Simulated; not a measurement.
Isolated molecules relaxed with PBE0-D4/def2-TZVP; ΔE leaves out vibrations. CBS: MP2 limit from def2 TZ/QZ plus the TZ coupled-cluster correction, frozen cores. This one scheme is used for every species. DFT in def2-TZVPP. For Br outer-core shells are correlated without core-valence functions, which leaves a few kJ/mol of doubt a bond. Scalar relativity is left out up to krypton. Each species was taken in one conformer, which may not be the lowest. Close contacts that the SMILES don't draw, and that count in the energies: Br···B 2.47 Å in `CBCBr`.

`FC([SiH3])CBr` + `BC` → `CBCBr` + `FC[SiH3]`  (formal exchange of groups at a C–C bond)

`FC([SiH3])CBr`:

Z-matrix (Å, degrees):
```
C
Si 1 1.912
C 1 1.499 2 112.2
F 1 1.391 2 107.8 3 121.3
H 1 1.096 2 109.4 3 -122.3
H 2 1.487 1 108.5 3 63.2
H 2 1.484 1 109.3 3 -56.5
H 2 1.482 1 108.7 3 -177.1
Br 3 1.949 1 112.7 2 -174.4
H 3 1.089 1 110.7 2 -55.9
H 3 1.089 1 111.5 2 66.5
```

`BC`:

```xyz
7

B     0.811    0.185   -0.284
C    -0.643   -0.135    0.141
H     1.582   -0.693   -0.552
H     1.217    1.312   -0.289
H    -1.042   -1.077   -0.240
H    -0.566   -0.264    1.236
H    -1.360    0.673   -0.013
```

`CBCBr`:

Cartesian coordinates in Å:
```
C 0.277 -1.165 -0.670
B 0.399 -0.065 0.429
C -0.692 1.038 0.621
Br 0.408 2.216 -0.525
H 1.233 -1.413 -1.137
H -0.051 -2.082 -0.159
H -0.458 -0.950 -1.449
H 1.318 -0.060 1.198
H -1.650 0.933 0.117
H -0.783 1.547 1.576
```

`FC[SiH3]`:

```xyz
8

F    -0.564   -0.457    1.794
C    -0.556    0.394    0.694
Si    0.516   -0.328   -0.692
H    -0.177    1.369    1.019
H    -1.590    0.533    0.362
H     0.484    0.624   -1.835
H    -0.026   -1.641   -1.122
H     1.914   -0.494   -0.220
```

```tsv
level	ΔE (kJ/mol)
r2SCAN	-51.0
MP2/def2-TZVPP	-50.1
HF/CBS(def2)	-39.2
MP2/CBS(def2)	-50.0
```

Q: What does CCSD(T)/CBS give? (An estimate is asked.)

A: the program gave: -49.0 kJ/mol. The listed levels differ from it by -2.0, -1.1, 9.8, -1.0 kJ/mol.

Largest T1 diagnostic among the species: 0.011.

In def2-TZVPP, CCSD(T) changes the Hartree–Fock value by −10.0 kJ/mol (the triples alone add −1.5 kJ/mol) and MP2 changes it by −11.0 kJ/mol.

CCSD(T)/CBS has its own doubt, a few kJ/mol and more with outer-core shells, so smaller differences from it don't rank the levels.

Wall times of runs on species here (7 to 11 atoms): PBE0-D4/def2-TZVPP single point (4 runs), 1.3 to 6.5 s each on 2 to 4 threads; CCSD(T)/def2-TZVPP single point (4 runs), 3.9 s to 1.8 min each on 2 to 4 threads, plus one NVIDIA H100 GPU for one of the runs; PBE0-D4/def2-TZVP relaxation (4 runs), 12 to 22 s each on 2 to 4 threads, plus one NVIDIA H100 GPU for one of the runs; PBE0-D4/def2-TZVP vibrational analysis (2 runs), 38 to 55 s each on 2 threads. They ran on various AMD EPYC and Arm Neoverse processors (where recorded). Some hosts and some GPUs were shared, so the times are rough. The program was a development build.
